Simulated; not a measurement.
thiourea (CH$_{4}$N$_{2}$S), singlet. The relaxation starts from a GFN2-xTB geometry with atoms displaced at random by about 0.1 Å a coordinate; charges and dipole moment are those of the relaxed structure.

The program was given this input:
Input:
```yaml
crystal:
  periodic: [false, false, false]
  atoms:
    - {symbol: N, position_ang: [0.73816408, -1.13225290, -0.54549680]}
    - {symbol: C, position_ang: [0.04782757, -0.11159857, -0.15001824]}
    - {symbol: N, position_ang: [-1.33146552, -0.68398398, 0.23788933]}
    - {symbol: S, position_ang: [0.39932994, 1.36100612, -0.00691479]}
    - {symbol: H, position_ang: [0.54364198, -2.02788672, -0.53786948]}
    - {symbol: H, position_ang: [1.90475624, -0.78889168, -0.48958199]}
    - {symbol: H, position_ang: [-1.34874148, -1.59115954, -0.03244819]}
    - {symbol: H, position_ang: [-1.99830008, -0.05301369, 0.45531181]}
basis:
  gaussian:
    orbitals: 6-31G*
hamiltonian:
  xc: hf
relax: {}
```

### Question
Predict the Mulliken (on the basis functions themselves) charges in atom order from HF/6-31G*.

### Answer
N1 -0.86, C2 0.46, N3 -0.86, S4 -0.36, H5 0.39, H6 0.42, H7 0.39, H8 0.42

### Question
What dipole moment does HF/6-31G* give?

### Answer
6.12 D

### Question
Estimate the number of basis functions that HF/6-31G* returns for this input.

### Answer
72
